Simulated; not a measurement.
Results of a calculation; reference values are marked as such.
Species: Fm. Configuration: [Rn] 5f12 7s2 (the NIST ground configuration).

Level of theory: non-relativistic Kohn-Sham, LB94 model potential, spin-polarised, spherical densities, point nucleus; open shells are filled with parallel spins first (spin-orbit coupling, left out, can overturn this in heavy ions); relativity is left out, which matters for an element this heavy (a radial shooting solver on a logarithmic mesh with Libxc functionals).

Energy parts (eV):
part                   energy
kinetic             852730.95
electron-nucleus  -2022892.63
Hartree             332404.79
(The LB94 potential has no energy functional, so no total or exchange-correlation energy is given.)

Orbitals (lengths in bohr, moments of r in powers of bohr; <r^-3> diverges for s and p1/2):
orbital  occ.  eigenvalue (eV)  <r^-3>
1s up       1        -119706.2       -
1s down     1        -119706.2       -
2s down     1        -21131.63       -
2s up       1        -21131.61       -
2p down     3        -20512.77   36650
2p up       3        -20512.76   36660
3s up       1        -5477.923       -
3s down     1        -5477.734       -
3p up       3        -5166.948    8450
3p down     3        -5166.789    8451
3d up       5        -4583.510    1554
3d down     5        -4583.425    1554
4s up       1        -1445.420       -
4s down     1        -1445.350       -
4p up       3        -1296.855    2261
4p down     3        -1296.773    2260
4d up       5        -1018.175   387.3
4d down     5        -1018.055   387.1
4f up       7        -628.4822   105.0
4f down     7        -628.2847   104.9
5s up       1        -314.7230       -
5s down     1        -314.2514       -
5p up       3        -254.3360   578.9
5p down     3        -253.8201   580.4
5d up       5        -147.0660   84.32
5d down     5        -146.4535   84.61
6s up       1         -45.2569       -
6s down     1         -44.4405       -
6p up       3         -28.7840   83.48
6p down     3         -28.0843   82.16
5f up       7         -20.6189   12.98
5f down     5         -19.8382   13.05
7s up       1          -6.0889       -
7s down     1          -5.9959       -

The highest occupied level is 7s down at -5.996 eV. Summed over all electrons, <r^2> = 95.44 bohr^2, which gives a Langevin (diamagnetic) susceptibility term of -75.6 x 10^-6 cm^3/mol. The density falls to 0.001 e/bohr^3 at r = 5.23 bohr. Spin moment in Bohr magnetons: 2. For comparison, the ionisation energy in NIST's Atomic Spectra Database is 6.5 eV (semi-empirical). In exact Kohn-Sham theory the highest level is minus the ionisation energy, but local and semilocal functionals leave it too shallow, through self-interaction and a potential that decays too fast; potentials with the right tail come closer. The electron density at the nucleus is 7.24e+05 e/bohr^3.

The calculation behind this took 4 s (wall time) on one thread (processor not recorded).
